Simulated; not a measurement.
Reaction (formal exchange of groups at a Mo–N bond): `[NH2][Mo](=[S])(=[S])[Cl]` + CH₄ → `[CH3][Mo](=[S])(=[S])[Cl]` + NH₃

Computed with an electronic-structure code on PBE0-D4/def2-TZVP structures; ΔE is electronic, products minus reactants. CCSD(T)/CBS adds triple-zeta CCSD(T) − MP2 to the extrapolated MP2 energy (def2 sets, frozen cores). This one scheme is used for every species. Functionals use def2-TZVPP. Elements past krypton have def2 core potentials. For Mo outer-core shells are correlated without core-valence functions, which leaves a few kJ/mol of doubt a bond. Each species was taken in one conformer, which may not be the lowest.

```json
{"level": "BLYP-D4", "ΔE (kJ/mol)": "99.0"}
{"level": "HF/def2-SVP", "ΔE (kJ/mol)": "93.9"}
{"level": "HF/def2-QZVPP", "ΔE (kJ/mol)": "83.9"}
{"level": "MP2/CBS(def2)", "ΔE (kJ/mol)": "90.4"}
```

**Question.** What does CCSD(T)/CBS give? (An estimate is asked.)

**Answer.** Computed: +84.7 kJ/mol. The listed levels differ from it by 14.3, 9.2, -0.8, 5.7 kJ/mol.

Largest T1 diagnostic among the species: 0.025, so the coupled-cluster value is less sure than usual.

Leaving LDA and LC-ωPBE aside and taking each functional with its dispersion term where it has one, the values, not all of them listed here, spread over 11.4 kJ/mol, from ωB97M-V to BLYP-D4. LDA lies +3.3 kJ/mol from PBE without D4. At CCSD(T), def2-SVP lies +16.8 kJ/mol from the extrapolated value and def2-TZVPP +1.0 kJ/mol.

CCSD(T)/CBS has its own doubt, a few kJ/mol and more with outer-core shells, so smaller differences from it don't rank the levels.

Wall times of runs on species here (4 to 8 atoms): BLYP-D4/def2-TZVPP single point (4 runs), 0.25 to 3.8 s each; CCSD(T)/def2-SVP single point (4 runs), 0.2 to 14 s each; PBE0-D4/def2-TZVP relaxation (4 runs), 0.85 to 37 s each; CCSD(T)/def2-TZVPP single point (4 runs), 0.55 s to 5.5 min each. They ran on 2 to 4 threads of various AMD EPYC and Arm Neoverse processors (where recorded). Some hosts were shared with other jobs. The program was a development build.
